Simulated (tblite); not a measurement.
C5H13OPSi2.
Atom-mapped SMILES: `[PH2:1][Si@H:2]1[CH2:3][Si@@H:4]([O:5][CH:6]2[CH2:7][CH2:8]2)[CH2:9]1` (hydrogens: H10, H11 on P1; H12 on Si2; H13, H14 on C3; H15 on Si4; H16 on C6; H17, H18 on C7; H19, H20 on C8; H21, H22 on C9)

Computed with GFN2-xTB (tblite), gas phase: L-BFGS steps from a force-field or distance-geometry start until the largest atomic force falls under 0.01 eV/Å.

Geometry at step 32:
```
atom  x, y, z in Å
P1      4.7066    0.5261   -0.8447
Si2     2.7701   -0.0737    0.1510
C3      1.3969    1.2404    0.4421
Si4     0.1226   -0.1651    0.2479
O5     -1.3469    0.1020   -0.3875
C6     -2.5624    0.0116    0.2763
C7     -3.7412    0.7847   -0.2189
C8     -3.7092   -0.7079   -0.3715
C9      1.4349   -1.0924   -0.7795
H10     5.2768   -0.7360   -0.7737
H11     5.3140    0.9061    0.3443
H12     3.0768   -0.7489    1.4299
H13     1.3673    1.9727   -0.3626
H14     1.4061    1.7989    1.3717
H15    -0.0420   -0.8353    1.5399
H16    -2.4377   -0.1091    1.3452
H17    -4.3988    1.2189    0.5162
H18    -3.5962    1.3806   -1.1017
H19    -3.5575   -1.1076   -1.3611
H20    -4.3571   -1.2995    0.2568
H21     1.3957   -0.8759   -1.8446
H22     1.4708   -2.1712   -0.6782
```

**Question.** What forces act on the atoms?

**Answer.** 
| atom | Fx (eV/Å) | Fy (eV/Å) | Fz (eV/Å) |
| --- | --- | --- | --- |
| P1 | -0.073 | -0.001 | 0.028 |
| Si2 | 0.025 | -0.002 | 0.014 |
| C3 | 0.070 | -0.018 | 0.018 |
| Si4 | -0.004 | 0.025 | -0.063 |
| O5 | -0.004 | -0.003 | -0.045 |
| C6 | 0.073 | -0.147 | 0.009 |
| C7 | 0.135 | 0.063 | 0.042 |
| C8 | 0.073 | 0.003 | 0.010 |
| C9 | 0.004 | -0.013 | 0.043 |
| H10 | -0.110 | 0.040 | -0.006 |
| H11 | -0.094 | 0.000 | -0.082 |
| H12 | -0.041 | 0.023 | -0.052 |
| H13 | -0.039 | -0.054 | 0.002 |
| H14 | 0.049 | -0.038 | 0.037 |
| H15 | -0.012 | -0.012 | 0.034 |
| H16 | -0.059 | 0.023 | 0.043 |
| H17 | -0.049 | 0.038 | -0.008 |
| H18 | -0.016 | 0.063 | -0.099 |
| H19 | 0.024 | 0.009 | 0.006 |
| H20 | 0.033 | -0.035 | -0.020 |
| H21 | -0.006 | 0.044 | 0.064 |
| H22 | 0.021 | -0.007 | 0.026 |

The largest, 0.16 eV/Å, acts on C6; the rms over all components is 0.049 eV/Å. The forces sum to zero within rounding, as they must for an isolated molecule in no field.

**Question.** Give the force on C6 in Eh/bohr and in nN.

**Answer.** 0.164 eV/Å ÷ 51.422 = 0.00320 Eh/bohr, and 0.164 eV/Å × 1.602 = 0.26 nN.

**Question.** How far is this geometry from the end of the optimisation?

**Answer.** 0.215 eV above it, and 1.886 Å rms away after alignment. The bonds farthest from their final lengths, with half the difference of the two atoms' forces along the bond (positive lengthens):

```
   bond  now (Å)  final (Å)  force along bond (eV/Å)
 P1–Si2    2.259      2.248                    -0.04
 C3–Si4    1.907      1.917                    +0.01
  C6–C8    1.501      1.495                    -0.04
 C7–H18    1.075      1.080                    +0.05
Si2–H12    1.478      1.473                    -0.04
  O5–C6    1.388      1.383                    -0.02
```

The angle farthest from its final value is O5–Si4–C9, 119.5° against 107.0°.

Of the 2 listed bonds off by 0.010 Å or more, this force points towards the final length in 2.

The cost below is that of the whole relaxation. Hardware: an Intel Xeon at 2.50 GHz with one thread, shared host with 64 logical CPUs at a one-minute load of 62. Cost: 11 s wall.
